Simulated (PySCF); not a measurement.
Some computed properties have been withheld. Give your best values.

Compound: C7H12O.
Atom-mapped SMILES: `[CH3:1][C@@H:2]([CH:3]=[O:4])[CH:5]1[CH2:6][CH2:7][CH2:8]1` (hydrogens: H9, H10, H11 on C1; H12 on C2; H13 on C3; H14 on C5; H15, H16 on C6; H17, H18 on C7; H19, H20 on C8)

Conformer (atom-mapped SMILES and torsion angles): `[CH3:1][C@@H:2]([CH:3]=[O:4])[CH:5]1[CH2:6][CH2:7][CH2:8]1`: C1–C2–C3–O4 -130°, C1–C2–C5–C6 70°.

```json
{"property": "point group of the GFN2-xTB geometry", "level": "GFN2-xTB", "value": "C1"}
{"property": "rotational constants A, B, C of the GFN2-xTB geometry", "level": "GFN2-xTB", "value": "?"}
{"property": "dipole moment", "level": "PBE0/pcSseg-1", "value": "2.92 D"}
{"property": "HOMO energy", "level": "PBE0/pcSseg-1", "value": "?"}
{"property": "LUMO energy", "level": "PBE0/pcSseg-1", "value": "-0.56 eV"}
{"property": "13C chemical shifts (computed TMS as zero) by class", "level": "GIAO PBE0/pcSseg-1", "value": "209.2 (C3), 60.1 (C2), 35.1 (C5), 27.1 (C6), 25.6 (C8), 16.7 (C7), 13.1 (C1) ppm"}
{"property": "1H chemical shifts (computed TMS as zero) by class", "level": "GIAO PBE0/pcSseg-1", "value": "?"}
{"property": "isotropic shieldings of nuclei other than C and H, by class", "level": "GIAO PBE0/pcSseg-1", "value": "?"}
```

Electronic properties: PySCF, gas phase, density fitting. NMR classes are plain means over equivalent atoms (diastereotopic ones count apart unless rotation or inversion swaps them), as if these changed places fast; in this geometry the members of some classes differ.

Give the HOMO energy.

-7.17 eV.

What are the isotropic shieldings of nuclei other than C and H, by class?

-362 (O4) ppm.

Give the 1H chemical shifts (computed TMS as zero) by class.

9.54 (H13), 2.27 (H16), 2.22 (H14), 2.04 (H17), 1.92 (H20), 1.90 (H19), 1.89 (H18), 1.86 (H12), 1.81 (H15), 1.01 (H9/H10/H11) ppm.

The rotational constants A, B, C of the GFN2-xTB geometry?

3.229, 1.471, 1.092 GHz.

The rotational constants make it an asymmetric top with κ = (2B − A − C)/(A − C) = -0.65, nearer the prolate limit (−1). In atomic units the dipole is 1.15 e·bohr (1 au = 2.5417 D). A dipole of 2.92 D is allowed in C1, and pure rotational transitions are dipole-allowed.

One conformer stands for the species.

Timing: the PBE0/pcSseg-1 NMR shielding run behind this (20 atoms in its input) took 30 s on one thread (processor not recorded).
